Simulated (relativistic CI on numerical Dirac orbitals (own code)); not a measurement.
# Energy levels of Cm XCII

These numbers are calculated, not measured: Dirac-Coulomb-Breit CI, separate exchange-only KLI orbitals for each configuration, a model potential for QED, unscaled Slater integrals (own radial code, finite nucleus).

Configuration list (outside the closed core 1s2): 2s2 2p, 2s 2p2, 2p3, 2s2 3s, 2s2 3p, 2p2 3s, 2s2 3d, 2p2 3p, 2p2 3d, 2s 2p 3s, 2s 2p 3p, 2s 2p 3d, 2s2 4s, 2s2 4p, 2s2 4d, 2s2 4f. Levels of other configurations are missing.

The lowest level is 2s2 2p 2P°_1/2, with 100 % of that term; Hund's rules for 2s2 2p give 2P° with J = 1/2, in agreement.

```
No.  Configuration  Term    J   E (Ry)    %  Landé g  Lifetime (s)
  1         2s2 2p   2P°  1/2     0.00  100    0.571              
  2         2s 2p2    4P  1/2    32.59   46    1.937      1.83e-11
  3         2s2 2p   2P°  3/2   371.35   99    1.270      6.99e-13
  4         2s 2p2    4P  3/2   394.43   89    1.582      4.07e-13
  5         2s 2p2    2D  5/2   397.56   65    1.263      3.37e-11
  6         2s 2p2    2D  3/2   405.95   60    0.950      5.25e-15
  7         2s 2p2    2P  1/2   406.03   67    1.276      5.00e-15
  8            2p3   2P°  3/2   439.06   49    1.275      6.99e-15
  9         2s 2p2    4P  5/2   767.25   65    1.393      2.14e-14
 10         2s 2p2    2S  1/2   779.06   67    1.894      6.46e-15
 11         2s 2p2    2P  3/2   779.13   57    1.143      3.37e-15
 12            2p3   4S°  3/2   804.80   56    1.410      3.43e-15
 13            2p3   2D°  5/2   806.23  100    1.131      3.52e-15
 14            2p3   2P°  1/2   812.80  100    0.572      3.30e-15
 15            2p3   2P°  3/2  1181.20   50    1.265      2.28e-15
 16         2s2 3s    2S  1/2  1479.98   98    1.962      8.47e-16
 17         2s2 3p   2P°  1/2  1490.17   97    0.635      2.21e-14
 18       2s 2p 3s   4P°  1/2  1501.82   86    2.343      9.38e-16
 19       2s 2p 3s   4P°  3/2  1504.31   57    1.485      8.55e-16
 20       2s 2p 3s   2P°  1/2  1508.26   96    0.619      1.00e-15
 21       2s 2p 3p    4D  1/2  1510.31   72    0.225      1.42e-15
 22       2s 2p 3p    4D  3/2  1512.71   38    1.040      5.68e-16
 23       2s 2p 3p    4P  1/2  1518.73   44    1.856      9.64e-16
 24         2p2 3s    4P  1/2  1539.80   44    1.964      1.05e-15
 25         2p2 3p   2P°  1/2  1547.44   47    0.627      3.67e-16
 26         2s2 3p   2P°  3/2  1599.90   99    1.306      1.64e-14
 27         2s2 3d    2D  3/2  1605.34   98    0.772      1.74e-16
 28       2s 2p 3p    4P  3/2  1621.65   32    1.376      2.30e-15
 29       2s 2p 3p    2D  5/2  1624.27   42    1.281      9.16e-15
 30       2s 2p 3p    2D  3/2  1624.97   41    1.218      1.04e-15
```

Energies count from the lowest computed level; ° marks odd parity; lifetimes are radiative, by E1, M1, E2, M2 decay to levels of this space only.

The mean weight of the leading LS term, summed over parents, in these 30 levels is 69 %, and that of the leading jj configuration (from the same eigenvectors) 99 %, so jj coupling describes them better and the LS labels are nominal.

At this charge energies of transitions that change n are usually good to better than 1 %, and those within a shell (Δn = 0) to a few per cent.

LS names give the leading component of a level, which can be under half, so a name can repeat, a term be missing and a line seem to break the LS rules.

Cost: the run behind this needed 0.95 s of wall time on one thread (processor not recorded).
